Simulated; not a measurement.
`C=COBO` + `[SiH3][SiH2][O][SnH3]` → `OB[O][SnH3]` + `C=CO[SiH2][SiH3]`  (redistribution)

Calculated with an electronic-structure code (gas phase, PBE0-D4/def2-TZVP geometries, no zero-point term in ΔE). CBS: MP2 limit from def2 TZ/QZ plus the TZ coupled-cluster correction, frozen cores. DFT in def2-TZVPP. B3LYP here is the variant with VWN-RPA as its local correlation; programs differ in this. def2 core potentials past Kr. For Sn outer-core shells are correlated without core-valence functions, which leaves a few kJ/mol of doubt a bond. One conformer a species, not always the lowest.

| level | ΔE (kJ/mol) | difference from CCSD(T)/CBS |
| --- | --- | --- |
| PBE-D4 | -8.1 | -4.1 |
| r2SCAN-D4 | -6.6 | -2.6 |
| PBE0-D4 | -5.4 | -1.4 |
| B3LYP-D4 | -6.0 | -2.0 |
| ωB97X-V | -5.0 | -1.0 |
| ωB97M-V | -5.4 | -1.4 |
| B2PLYP | -4.7 | -0.7 |
| PBE | -7.3 | -3.3 |
| r2SCAN | -6.4 | -2.4 |
| PBE0 | -4.7 | -0.7 |
| B3LYP | -4.8 | -0.8 |
| HF/def2-TZVPP | 0.8 | 4.8 |
| MP2/def2-TZVPP | -5.0 | -1.0 |
| SCS-MP2/def2-TZVPP | -4.0 | 0.0 |
| CCSD/def2-TZVPP | -3.8 | 0.2 |
| CCSD(T)/def2-TZVPP | -4.9 | -0.9 |
| HF/def2-QZVPP | 1.5 | 5.5 |
| MP2/def2-QZVPP | -4.2 | -0.2 |
| SCS-MP2/def2-QZVPP | -3.2 | 0.8 |
| HF/CBS(def2) | 1.6 | 5.6 |
| MP2/CBS(def2) | -4.1 | -0.1 |
| CCSD/CBS(def2) | -2.9 | 1.1 |
| CCSD(T)/CBS | -4.0 | 0 |

Largest T1 diagnostic among the species: 0.014.

In def2-TZVPP, CCSD(T) changes the Hartree–Fock value by −5.8 kJ/mol (the triples alone add −1.1 kJ/mol) and MP2 changes it by −5.8 kJ/mol.

CCSD(T)/CBS has its own doubt, a few kJ/mol and more with outer-core shells, so smaller differences from it don't rank the levels.

Wall-clock times of runs on species here (9 to 13 atoms): PBE-D4/def2-TZVPP single point (4 runs), 1.9 to 3.3 s each; r2SCAN-D4/def2-TZVPP single point (4 runs), 3.9 to 6.5 s each; MP2/def2-QZVPP single point (4 runs), 14 to 32 s each; CCSD(T)/def2-TZVPP single point (4 runs), 1.9 to 5.3 min each. They ran on 2 to 4 threads of Arm Neoverse V1 or Arm Neoverse V2. The hosts were shared, so the times are rough. The program was a development build.
